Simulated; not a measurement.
Species: the americium ion Am8+. Configuration: [Hg] 5f3 6p4 (the NIST ground configuration).

All-electron calculation, scalar-relativistic Kohn-Sham, PBEsol, spin-polarised, spherical densities, finite nucleus; open shells are filled with parallel spins first (spin-orbit coupling, left out, can overturn this in heavy ions); Fermi nuclear charge, rms radius 5.9048 fm. Program: a radial shooting solver on a logarithmic mesh with Libxc functionals.

Energy parts (hartree):
| part | energy |
|---|---|
| total | -30343.8768 |
| kinetic | 36129.4759 |
| electron-nucleus | -76854.1399 |
| Hartree | 10869.4747 |
| exchange-correlation | -488.6875 |

Orbitals (lengths in bohr, moments of r in powers of bohr; r(90%) holds 90 % of the orbital's charge):
orbital  occ.  eigenvalue (hartree)   <1/r>      <r^2>  r(90%)
1s up       1             -4611.241   129.9  0.0002391  0.0242
1s down     1             -4611.236   129.9  0.0002391  0.0242
2s up       1             -876.5436   30.66   0.003555  0.0854
2s down     1             -876.5406   30.66   0.003555  0.0854
2p up       3             -721.2257   25.17   0.003232  0.0840
2p down     3             -721.2215   25.17   0.003232  0.0840
3s up       1             -226.8764   11.27    0.02277   0.207
3s down     1             -226.8574   11.27    0.02277   0.207
3p up       3             -184.0729   9.736    0.02472   0.218
3p down     3             -184.0529   9.737    0.02471   0.218
3d up       5             -148.6061   8.999    0.02064   0.206
3d down     5             -148.5898   8.999    0.02063   0.206
4s up       1             -62.07552   4.933     0.1043   0.435
4s down     1             -62.06024   4.932     0.1043   0.435
4p up       3             -48.09751   4.305     0.1227   0.474
4p down     3             -48.08336   4.305     0.1227   0.474
4d up       5             -34.62290   3.889     0.1333   0.503
4d down     5             -34.60731   3.889     0.1332   0.503
4f up       7             -20.57900   3.551     0.1298   0.515
4f down     7             -20.55781   3.551     0.1297   0.514
5s up       1             -17.28692   2.256     0.4359   0.880
5s down     1             -17.22376   2.260     0.4346   0.878
5p up       3             -12.86463   1.943     0.5532   0.997
5p down     3             -12.78686   1.948     0.5507   0.994
5d up       5              -8.34391   1.637     0.7420    1.17
5d down     5              -8.24833   1.645     0.7363    1.17
6s up       1              -5.74622   1.040      1.821    1.79
6s down     1              -5.60400   1.040      1.826    1.79
6p up       3              -4.47387  0.8815      2.444    2.08
6p down     1              -4.33774  0.8755      2.477    2.10
5f up       3              -4.11045   1.208      1.310    1.61
5f down     0              -3.98811   1.216      1.301    1.60

The highest occupied level is 5f up at -111.85 eV. The density falls to 0.001 e/bohr^3 at r = 2.88 bohr. Spin moment in Bohr magnetons: 5. For comparison, the ionisation energy in NIST's Atomic Spectra Database is 125 eV (theoretical). In exact Kohn-Sham theory the highest level is minus the ionisation energy; the functional's error, spin-orbit coupling or QED terms that a run lacks, the filling of open shells and the uncertainty of a tabulated value can all part the two. Summed over all electrons, <r^2> = 33.48 bohr^2, which gives a Langevin (diamagnetic) susceptibility term of -26.5 x 10^-6 cm^3/mol. The electron density at the nucleus is 8.741e+06 e/bohr^3 (large components only). The spin density at the nucleus is -50.21 e/bohr^3 (1s -5.22, 2s -0.16, 3s -9.35, 4s 10.24, 5s -40.66, 6s -5.07).

Run time: the run behind this took 0.29 s on one thread (processor not recorded).
